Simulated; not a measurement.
All-electron atom: the mercury ion Hg67+ in [Ne] 3s2 3p1. Calculated with a radial shooting solver on a logarithmic mesh with Libxc functionals: scalar-relativistic Kohn-Sham, LDA (Slater exchange, Perdew-Wang correlation), spin-polarised, spherical densities, finite nucleus; open shells are filled with parallel spins first (spin-orbit coupling, left out, can overturn this in heavy ions); Fermi nuclear charge, rms radius 5.4648 fm.

Unscreened Slater integrals over Kohn-Sham orbitals (hartree). They are taken over the spin-up orbitals.

\begin{tabular}{lr}
integral & value \\ \hline
F0(3p,3p) & 5.4719 \\
F2(3p,3p) & 2.7255 \\
F0(3p,3s) & 5.4235 \\
G1(3p,3s) & 3.5071 \\
F0(3p,2p) & 7.2326 \\
F2(3p,2p) & 1.8966 \\
G0(3p,2p) & 0.76398 \\
G2(3p,2p) & 0.84882 \\
F0(3p,2s) & 7.0505 \\
G1(3p,2s) & 0.60426 \\
F0(3s,3s) & 5.3910 \\
F0(3s,2p) & 7.0386 \\
G1(3s,2p) & 0.75262 \\
F0(3s,2s) & 6.9214 \\
G0(3s,2s) & 0.60976 \\
F0(2p,2p) & 14.620 \\
F2(2p,2p) & 6.9070 \\
F0(2p,2s) & 13.680 \\
G1(2p,2s) & 7.8667 \\
F0(2s,2s) & 13.097 \\
\end{tabular}

Derived for the open shells (J is the average intra-shell exchange parameter used in DFT+U). 3p: J = F2/5 = 0.5451 hartree.

Cost: the run behind this took 0.09 s of wall time on one thread (processor not recorded).
